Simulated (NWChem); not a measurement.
|  | SMILES | formula | geometry optimised at |
|---|---|---|---|
| A | C/N=C\C=O | C3H5NO | B3LYP/6-31G* (spherical d) |
| B | FC=C=C([SiH3])F | C3H4F2Si | PBE0/def2-SVP |
| C | C#C[C@@H](C)N | C4H7N | PBE-D3(BJ)/def2-SVP |
| D | F[SiH](F)Br | SiHBrF2 | B3LYP/6-31G* (spherical d) |

Task: Rank by solvation free energy in water, lowest first, as NWChem gives it at M06-2X/def2-SVP with SMD on gas-phase geometries. Flexible species stand in one conformer each, which need not be the lowest.

Result: A (-7.1 kcal/mol), C (-4.8 kcal/mol), D (-0.2 kcal/mol), B (2.4 kcal/mol)
